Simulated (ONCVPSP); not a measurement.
**Plane-wave convergence, ONCV potential for dysprosium**

ONCVPSP 4.0.1 input, shortened (lines: element, Z, core and valence counts, functional; n l f; lmax; l rc ep ncon nbas qcut; lloc lpopt rc5 dvloc0; l nproj debl; icmod fcfact rcfact), LDA (Perdew-Wang 92), scalar-relativistic:

```
  Dy 66.00   10    5  -001012      upf
    1    0    2.00
    2    0    2.00
    2    1    6.00
    3    0    2.00
    3    1    6.00
    3    2   10.00
    4    0    2.00
    4    1    6.00
    4    2   10.00
    4    3    9.00
    5    0    2.00
    5    1    6.00
    5    2    1.00
    6    0    1.00
    6    1    1.00
    2
    0    1.75    0.00    4    9    6.00
    1    2.15    0.00    5    8    5.50
    2    3.55    0.00    3    7    4.80
    4    5    1.60    0.00
    0    2    0.90
    1    2    3.80
    2    2    1.10
    3    3.00    1.30
```

Task: For each optimised wave give the share of its norm inside rc, the residual kinetic energy above qcut (Ha) and the cutoffs (Ha) for errors of 10, 1, 0.1 and 0.01 mHa per electron.

Result:

| wave | norm inside rc | residual KE | 10 mHa | 1 mHa | 0.1 mHa | 0.01 mHa |
| --- | --- | --- | --- | --- | --- | --- |
| 5s | 0.867 | 7.7e-05 | 11.5 | 14.8 | 17.6 | 69.8 |
| 6s | 0.044 | 2.8e-05 | 8.8 | 13.2 | 16.4 | 24.5 |
| 5p | 0.883 | 1.6e-04 | 5.6 | 10.9 | 20.8 | 41.3 |
| 6p | 0.030 | 2.8e-05 | 3.8 | 5.8 | 12.5 | 21.3 |
| 5d | 0.794 | 1.6e-08 | 5.1 | 6.7 | 8.2 | 9.1 |
| d projector 2 | 0.340 | 3.2e-07 | 6.1 | 7.7 | 8.9 | 10.1 |

The occupied waves need 15 Ha and 21 Ha for 1 and 0.1 mHa.

Run time: the ONCVPSP run behind this needed 5 s (wall time) on one thread (processor not recorded).
